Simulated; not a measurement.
Ds, 110 electrons, occupied as [Rn] 5f14 6d9 7s0.5 7d0.5 (fractional occupations, a model configuration). Calculated with a radial shooting solver on a logarithmic mesh with Libxc functionals: non-relativistic Kohn-Sham, revTPSS, spin-unpolarised, spherical densities, point nucleus; meta-GGA in the generalised Kohn-Sham scheme; relativity is left out, which matters for an element this heavy.

Radial electron density D(r) = 4 pi r^2 rho(r):

| r (bohr) | D(r) (e/bohr) |
|---|---|
| 0.0024 | 41.29 |
| 0.003468 | 68.23 |
| 0.005011 | 101.9 |
| 0.007239 | 132.2 |
| 0.01046 | 144.0 |
| 0.01511 | 136.6 |
| 0.02184 | 143.7 |
| 0.03155 | 188.8 |
| 0.04558 | 210.3 |
| 0.06586 | 187.0 |
| 0.09516 | 211.3 |
| 0.1375 | 183.4 |
| 0.1971 | 161.8 |
| 0.2847 | 141.4 |
| 0.4114 | 66.47 |
| 0.5944 | 71.67 |
| 0.8588 | 32.44 |
| 1.241 | 18.29 |
| 1.793 | 8.631 |
| 2.59 | 2.368 |
| 3.743 | 0.4611 |
| 5.407 | 0.06667 |
| 7.813 | 0.01623 |
| 11.29 | 0.02976 |
| 16.31 | 0.04148 |
| 23.57 | 0.009901 |
| 34.05 | 0.0003895 |

D(r) has 6 maxima, at r = 0.0104, 0.0424, 0.105, 0.229, 0.540, 15.5 bohr, and minima at 0.0172, 0.0675, 0.175, 0.421, 7.88 bohr, inside which lie 1.88, 11.32, 31.65, 61.90, 109.52 electrons.

Cost: the calculation behind this took 0.41 s on one thread (processor not recorded).
